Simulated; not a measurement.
def2 core potentials replace the inner electrons of Sn.

Species: football cage [(HSn)11(benzylSn)O14(OH)6]2+, six-coordinate site (charge 2, multiplicity 1).

### Question
Give a relaxed geometry from PBE-D3(BJ)/def2-SVP run with an electronic-structure code.

### Answer
This is not unique; one that fits is the end point of this relaxation, one of several conformers.
Cartesian coordinates (Å) in one orientation:
```xyz
63

Sn     2.056    -0.210    -0.613
Sn     0.676     2.768    -0.305
Sn    -2.555     3.075    -0.833
Sn    -4.464     0.434    -0.402
Sn    -3.104    -2.542    -0.739
Sn     0.127    -2.849    -0.218
O      1.416     1.212     0.837
O     -1.114     3.038     0.735
O     -3.527     1.937     0.693
O     -3.830    -1.188     0.744
O     -1.674    -2.740     0.835
O      1.163    -1.442     0.886
Sn     0.681    -0.022     2.444
Sn    -2.097     1.957     2.311
Sn    -2.432    -1.430     2.368
O     -1.264     0.152     1.561
O     -0.195     1.770     3.334
O     -3.150     0.365     3.330
O     -0.574    -1.476     3.473
O      1.412     1.413    -1.783
O     -0.755     2.961    -1.876
O     -3.619     1.658    -1.931
O     -3.875    -0.981    -1.885
O     -1.320    -2.812    -1.781
O      1.106    -1.711    -1.733
Sn     0.023     1.656    -3.402
Sn    -3.086     0.247    -3.470
Sn    -0.310    -1.733    -3.349
O     -1.154     0.072    -2.595
O     -1.865     1.732    -4.447
O     -2.189    -1.488    -4.383
O      0.731    -0.140    -4.366
H      3.751    -0.378    -0.728
H      1.654     4.163    -0.168
H     -3.259     4.621    -1.023
H     -6.163     0.599    -0.313
H     -4.093    -3.928    -0.879
H      0.815    -4.404    -0.033
H     -2.729     3.266     3.226
H     -3.294    -2.577     3.312
H     -0.078     2.036     4.267
H     -3.968     0.451     3.858
H     -0.276    -2.222     4.029
H      0.872     2.799    -4.362
H     -4.474     0.365    -4.473
H      0.303    -3.049    -4.266
H     -2.136     2.364    -5.140
H     -2.543    -2.030    -5.113
H      1.536    -0.228    -4.912
C      2.571    -0.184     3.542
C      3.725    -0.314     2.596
C      4.171    -1.585     2.167
C      5.272    -1.706     1.305
C      5.941    -0.558     0.848
C      5.500     0.713     1.257
C      4.400     0.833     2.119
H      2.451    -1.063     4.204
H      2.619     0.734     4.157
H      3.661    -2.490     2.531
H      5.620    -2.705     1.001
H      6.816    -0.653     0.187
H      6.029     1.616     0.917
H      4.070     1.831     2.447
```
